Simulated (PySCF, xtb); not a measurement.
Al(H)2(Me)(PH3) (CH₈AlP), SMILES P.[CH3][AlH2] (of its parts, which are bonded in the computed structure), neutral, multiplicity 1.

GFN2-xTB run with xtb at its own geometry gives an orbital gap of 3.72 eV and a dipole moment of 2.97 D.

Coordinates come from a B3LYP-D3(BJ)/def2-SVP optimisation.

Problem. What does HF/def2-TZVPD (PySCF) give? (The exact figures need the calculation; the answer reports its results.)

Solution. gap 11.99 eV (levels -10.47 and 1.52 eV), dipole 4.10 D.
